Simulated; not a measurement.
Input (CAM-B3LYP/def2-TZVPD) for a single point on triplet GaF, an excited state (the ground state is a closed-shell singlet):

Input:
```yaml
crystal:
  periodic: [false, false, false]
  atoms:
    - {symbol: Ga, position_ang: [-0.00000000, -0.00000000, -0.40510264]}
    - {symbol: F, position_ang: [0.00000000, 0.00000000, 1.39535353]}
basis:
  gaussian:
    orbitals: def2-TZVPD
hamiltonian:
  xc: {name: CAM-B3LYP}
magnetization: {spin_polarized: true, initial_magnetization: 2}
```

Output:

```
WARN dft: RAYON_NUM_THREADS=1 ignored (pool sized by the plan → 1); use --threads N
Functional definition: CAM-B3LYP
integrals: 0.03 GiB planned
607 factors; their error is unknown
integrals: 0.06 GiB planned
153 factors; integrals over basis functions are off by at most 1.3e-4 eV
mean field: 0.41 GiB planned
mean field evaluation 1: about -55093.5299 eV, gradient 2.9e1 eV
mean field evaluation 2: about -55087.0728 eV, gradient 5.6e1 eV
mean field evaluation 4: about -55096.0624 eV, gradient 2.4e0 eV
mean field evaluation 8: about -55096.0809 eV, gradient 3.5e-2 eV
mean field evaluation 16: about -55096.2114 eV, gradient 8.6e-5 eV
mean field -55096.21136143 eV, -2024.7484219792 hartree, gradient 8.6e-5 eV, S^2 2.003125; 0 other end points of the search recorded, 0 dependent functions left out
reference -55096.21145277 eV, -2024.7484253360 hartree; 21, 19 occupied and 73, 75 virtual orbitals, 607 factors
Total energy: -55096.21145277 eV, -2024.7484253360 hartree
```
